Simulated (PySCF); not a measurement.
Static polarisabilities and like-pair C6 coefficients by linear response at CAM-B3LYP/def2-SVPD (PySCF, frozen core in the response, non-relativistic, gas phase), PBE0-D3(BJ)/def2-SVP geometries, one conformer each; atomic units unless stated. Spin–orbit coupling is left out although an atom past zinc is present.

```tsv
label	species	α	C6
P	`COc1coc(c1)C(=O)Br`	108.5	4283
Q	`CSc1ccccc1F`	103.6	3943
R	`CS(=O)(=O)CB(Cl)Cl`	90.4	3488
S	`CC[C@@]1(F)CC[Se]1`	86.4	3040
T	`C[C@@H]1C[Se][C@]1(C)F`	86.7	3053
```

Estimate the unlike-pair coefficients by the rule C6(AB) = 2·C6(AA)·C6(BB) / [C6(AA)·αB/αA + C6(BB)·αA/αB], and compare with the geometric mean, for PQ, PS, PT, QR, QS, QT, RS and RT.

| pair | combination rule | geometric mean | ratio |
| --- | --- | --- | --- |
| PQ | 4110 | 4110 | 1.000 |
| PS | 3603 | 3608 | 0.998 |
| PT | 3611 | 3616 | 0.998 |
| QR | 3698 | 3709 | 0.997 |
| QS | 3457 | 3462 | 0.999 |
| QT | 3465 | 3470 | 0.999 |
| RS | 3255 | 3256 | 1.000 |
| RT | 3262 | 3263 | 1.000 |

The rule is exact for one-pole polarisabilities and never exceeds the geometric mean; the two meet where both partners have the same effective excitation energy. These unlike-pair values are estimates, not computed integrals.

Run times: 5 timed runs behind this (TDDFT CAM-B3LYP/def2-SVPD; inputs of 13 to 16 atoms) took 47 s to 2.9 min of wall time each (median 73 s), on one thread of AMD EPYC 9R14 (where recorded). Some hosts were shared with other jobs, which can slow a run.
